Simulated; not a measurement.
Reaction (ligand exchange at the Sn–S bond): `CC[S][SnH3]` + NH₃ → `[NH2][SnH3]` + `CCS`

Computed with an electronic-structure code on PBE0-D4/def2-TZVP structures; ΔE is electronic, products minus reactants. CCSD(T)/CBS is the MP2 limit (def2-TZVPP, def2-QZVPP) plus CCSD(T) − MP2 in def2-TZVPP, frozen cores. This one scheme is used for every species. Functionals use def2-TZVPP. B3LYP here is the variant with VWN-RPA as its local correlation; programs differ in this. def2 core potentials past Kr. For Sn outer-core shells are correlated without core-valence functions, which leaves a few kJ/mol of doubt a bond. One conformer a species, not always the lowest.

(1) Is it downhill or uphill in electronic energy at CCSD(T)/CBS, and by how much? (Best estimate.)

(2) What do these levels give: PBE-D4, r2SCAN-D4, PBE0-D4, ωB97M-V, PBE, B3LYP, HF/def2-TZVPP, MP2/def2-TZVPP, SCS-MP2/def2-TZVPP, CCSD(T)/def2-TZVPP, HF/def2-QZVPP, MP2/CBS(def2)? (An estimate is asked.)

Largest T1 diagnostic among the species: 0.013.

## Answers

(1) Computed: Uphill: ΔE = +70.6 kJ/mol.

(2) Computed: PBE-D4 71.6, r2SCAN-D4 69.6, PBE0-D4 72.8, ωB97M-V 66.8, PBE 66.1, B3LYP 60.7, HF/def2-TZVPP 59.0, MP2/def2-TZVPP 69.1, SCS-MP2/def2-TZVPP 63.4, CCSD(T)/def2-TZVPP 64.5, HF/def2-QZVPP 58.8, MP2/CBS(def2) 75.2 kJ/mol.

In def2-TZVPP, CCSD(T) changes the Hartree–Fock value by +5.4 kJ/mol (the triples alone add +1.8 kJ/mol) and MP2 changes it by +10.0 kJ/mol. The D4 term adds +8.8 kJ/mol with B3LYP and +5.1 kJ/mol with PBE0; it sums over pairs of atoms, weighted by their polarisabilities, and B3LYP, whose exchange is more repulsive, gets the larger term.

Wall-clock times of runs on species here (4 to 12 atoms): PBE-D4/def2-TZVPP single point (4 runs), 1.1 to 3 s each on 2 to 4 threads; B97M-V/def2-TZVPP single point (3 runs), 1.2 to 7 s each on 2 to 4 threads; CCSD(T)/def2-QZVPP single point, 10 s on 2 threads; PBE0-D4/def2-TZVP vibrational analysis (3 runs), 7.5 to 56 s each on 2 to 4 threads. They ran on various AMD EPYC, Arm Neoverse and Intel Xeon processors (where recorded). Some hosts were shared with other jobs. The program was a development build.
